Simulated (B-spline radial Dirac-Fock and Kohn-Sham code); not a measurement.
# Sg³⁺: non-radiative channels of the N4 vacancy

System: seaborgium as Sg³⁺ in the configuration 1s2 2s2 2p6 3s2 3p6 3d10 4s2 4p6 4d10 4f14 5s2 5p6 5d10 5f14 6s2 6p6 6d3 (predicted ground configuration).

These are calculated numbers from a radial finite-basis atomic code; the model is a relativistic independent-particle model: LDA orbitals of the hole state, radiative multipoles to third order, Auger rates from the Coulomb interaction with a continuum orbital, Dirac-Fock energies. Kinetic energies are configuration averages from the vacuum level; the two-hole energies are estimated from single-hole states.

| transition | kinetic energy (eV) | width (meV) | share (%) |
| --- | --- | --- | --- |
| N4-N5O7 | 6.16 | 78.8 | 1.3 |
| N4-N6O3 | 126.7 | 916 | 15.0 |
| N4-N6O4 | 272.1 | 927 | 15.2 |
| N4-N6O5 | 293.5 | 955 | 15.7 |
| N4-N7O4 | 297.1 | 963 | 15.8 |
| N4-N6P1 | 402.9 | 197 | 3.2 |
| N4-N6P2 | 437.8 | 165 | 2.7 |
| N4-O1O4 | 460.0 | 87.1 | 1.4 |
| N4-N6O6 | 463.5 | 123 | 2.0 |
| N4-N6P3 | 466.2 | 138 | 2.3 |
| N4-N6O7 | 467.0 | 124 | 2.0 |
| N4-O3O4 | 700.6 | 132 | 2.2 |
| N4-O4O4 | 844.9 | 92.0 | 1.5 |
| N4-O4O5 | 865.8 | 177 | 2.9 |
| N4-O4O6 | 1035.8 | 116 | 1.9 |
| N4-O4O7 | 1037.7 | 159 | 2.6 |

Coster-Kronig rates are the weakest part of this model and often come out 1.5 to 2.5 times too large. The listed channels hold 88 % of the non-radiative rate. Summed by principal shells, of 6.10 eV in all: NNO 70.7 %, NOO 17.1 %, NNP 10.6 %, NOP 1.6 %.
